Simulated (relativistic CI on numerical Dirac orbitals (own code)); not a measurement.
Inner-shell lines of Hf39+

Calculated at this level of theory: Dirac-Coulomb-Breit CI, orbitals from a KLI potential per configuration, a model potential for QED, valence Slater integrals scaled by 0.85 (own radial code, finite nucleus).

Configurations in the expansion (outside the closed core 1s2 2p6 3s2 3p6 3d10): 2s²4s²4p³, 2s4s²4p⁴, 2s4s²4p³5p, 2s²4s4p⁴, 2s4s4p⁵, 2s4s4p⁴5p. Levels of other configurations are missing.

The table holds the strongest lines. The upper levels have an inner-shell vacancy. Auger decay, open to those above the ionisation limit, is not computed, and radiative decays to configurations outside the model are missing too. Absolute energies can be off by a few tenths of a per cent, and at this charge the scaling can make term splittings too narrow, so close lines can change order. LS names give the leading component, which can be well under half, for lower levels too. Brackets number the levels in order of energy.

| E (eV) | Upper | Lower | A (s⁻¹) | gA (s⁻¹) |
| --- | --- | --- | --- | --- |
| 11138.7 | 2s4s²4p⁴ ⁴P5/2 [14] | 2s²4s²4p³ ²D°5/2 [3] | 5.53e+13 | 3.32e+14 |
| 11140.3 | 2s4s²4p⁴ ²P3/2 [15] | 2s²4s²4p³ ²D°5/2 [3] | 1.10e+14 | 4.41e+14 |
| 11141.2 | 2s4s²4p⁴ ²S1/2 [16] | 2s²4s²4p³ ²P°1/2 [4] | 1.29e+14 | 2.57e+14 |
| 11141.6 | 2s4s²4p⁴ ²D5/2 [19] | 2s²4s²4p³ ²P°3/2 [5] | 8.47e+13 | 5.08e+14 |
| 11143.7 | 2s4s²4p⁴ ⁴P5/2 [14] | 2s²4s²4p³ ⁴S°3/2 [2] | 6.65e+13 | 3.99e+14 |
| 11222.2 | 2s4s²4p⁴ ²P3/2 [15] | 2s²4s²4p³ ²P°3/2 [1] | 1.86e+14 | 7.46e+14 |
| 11225.8 | 2s4s²4p⁴ ²D5/2 [19] | 2s²4s²4p³ ²D°5/2 [3] | 9.55e+13 | 5.73e+14 |
| 11226.5 | 2s4s²4p⁴ ⁴P3/2 [17] | 2s²4s²4p³ ⁴S°3/2 [2] | 7.59e+13 | 3.03e+14 |
| 11226.7 | 2s4s²4p⁴ ²D3/2 [20] | 2s²4s²4p³ ²D°5/2 [3] | 1.22e+14 | 4.87e+14 |
| 11227.8 | 2s4s²4p⁴ ²P1/2 [18] | 2s²4s²4p³ ⁴S°3/2 [2] | 1.53e+14 | 3.07e+14 |
| 11228.0 | 2s4s²4p⁴ ⁴P1/2 [21] | 2s²4s²4p³ ²P°3/2 [5] | 1.96e+14 | 3.91e+14 |
| 11228.0 | 2s4s4p⁵ ⁴P°5/2 [22] | 2s²4s4p⁴ ⁴P5/2 [6] | 1.03e+14 | 6.15e+14 |
| 11232.5 | 2s4s4p⁵ ²P°3/2 [23] | 2s²4s4p⁴ ⁴P5/2 [6] | 1.18e+14 | 4.72e+14 |
| 11938.6 | 2s4s4p⁴5p ⁴D°7/2 [71] | 2s²4s4p⁴ ⁴P5/2 [6] | 3.27e+13 | 2.62e+14 |
| 11942.3 | 2s4s²4p³5p ²F7/2 [44] | 2s²4s²4p³ ²D°5/2 [3] | 3.44e+13 | 2.75e+14 |
| 11978.4 | 2s4s²4p³5p ²D5/2 [36] | 2s²4s²4p³ ²P°3/2 [1] | 5.27e+13 | 3.16e+14 |
| 11978.8 | 2s4s4p⁴5p ⁴P°5/2 [93] | 2s²4s4p⁴ ⁴P5/2 [6] | 5.10e+13 | 3.06e+14 |
| 11979.6 | 2s4s4p⁴5p ⁴D°7/2 [95] | 2s²4s4p⁴ ⁴P5/2 [6] | 3.66e+13 | 2.93e+14 |
| 11981.0 | 2s4s²4p³5p ²F7/2 [61] | 2s²4s²4p³ ²D°5/2 [3] | 4.27e+13 | 3.41e+14 |
| 11983.0 | 2s4s²4p³5p ²D5/2 [90] | 2s²4s²4p³ ²P°3/2 [5] | 5.22e+13 | 3.13e+14 |

Cost: the run behind this took 0.3 s of wall time on one thread (processor not recorded).
